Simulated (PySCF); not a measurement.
Job file and geometry (Å, from PBE0-D3(BJ)/def2-SVP) of an NMR shielding run on AsBH6O, GIAO PBE0/pcSseg-1 NMR shielding, non-relativistic, gas phase (PySCF); density fitting, a coarse starting grid and PySCF grid level 2 are the driver's defaults:

```
{"job": {"kind": "nmr", "xc": "PBE0", "basis": "pcSseg-1"}, "charge": 0, "multiplicity": 1}
O     -1.044713     0.246875     0.204387
B     -2.085055    -0.596726     0.061213
As     2.165787    -0.184123     0.347909
H     -1.303758     1.174034     0.236341
H     -1.828624    -1.776105     0.015894
H     -3.218849    -0.171003    -0.019139
H      1.816523     1.273691     0.626458
H      1.746141    -0.068012    -1.111712
H      3.614342     0.177345     0.016098
```

Q: What does the program print?

A: 
```
coarse grid: 32528 points
cycle   1  E = -2338.8485299811  dE = -9.452e-01  |g| = 8.788e-01  |ddm| = 2.356e+00
cycle   2  E = -2338.7521740978  dE =  9.636e-02  |g| = 1.035e+00  |ddm| = 1.002e+00
cycle   3  E = -2338.9138343083  dE = -1.617e-01  |g| = 2.413e-01  |ddm| = 7.836e-01
cycle   4  E = -2338.9237718868  dE = -9.938e-03  |g| = 4.068e-02  |ddm| = 1.368e-01
cycle   5  E = -2338.9238796869  dE = -1.078e-04  |g| = 7.680e-03  |ddm| = 2.811e-02
cycle   6  E = -2338.9238885427  dE = -8.856e-06  |g| = 1.645e-03  |ddm| = 1.092e-02
final grid: 67728 points
cycle   7  E = -2338.9238963531  dE = -1.967e-07  |g| = 1.717e-03  |ddm| = 4.512e-03
cycle   8  E = -2338.9238963991  dE = -4.600e-08  |g| = 1.985e-03  |ddm| = 4.057e-03
cycle   9  E = -2338.9238969829  dE = -5.838e-07  |g| = 1.516e-04  |ddm| = 1.861e-03
cycle  10  E = -2338.9238969891  dE = -6.147e-09  |g| = 2.930e-05  |ddm| = 1.643e-04
cycle  11  E = -2338.9238969892  dE = -1.587e-10  |g| = 2.380e-06  |ddm| = 1.826e-05
converged SCF energy = -2338.9238969892

GIAO shielding tensors (ppm)
atom      isotropic    diamagn.    paramagn.     s11        s22        s33       span
  0 O      117.452     392.083    -274.631    -76.950    117.534    311.773    388.723
  1 B       51.890     193.369    -141.479     14.513     37.361    103.796     89.282
  2 As    1891.236    2875.804    -984.568   1801.159   1922.962   1949.587    148.428
  3 H       25.072      30.884      -5.811     21.024     24.564     29.630      8.606
  4 H       26.085      29.666      -3.581     25.118     25.446     27.691      2.574
  5 H       26.003      28.297      -2.294     25.026     25.663     27.319      2.293
  6 H       28.982      29.136      -0.154     21.896     24.793     40.257     18.361
  7 H       28.759      29.097      -0.338     21.867     24.515     39.895     18.028
  8 H       28.932      27.830       1.102     22.200     23.244     41.354     19.154
```

Relativistic effects, spin–orbit coupling among them, are left out; they matter for As and for the light atoms bonded to it.

Size and cost of the density-fitted run: 105 basis functions, 5.9 s wall time on 1 thread of an Arm Neoverse V2, shared host.
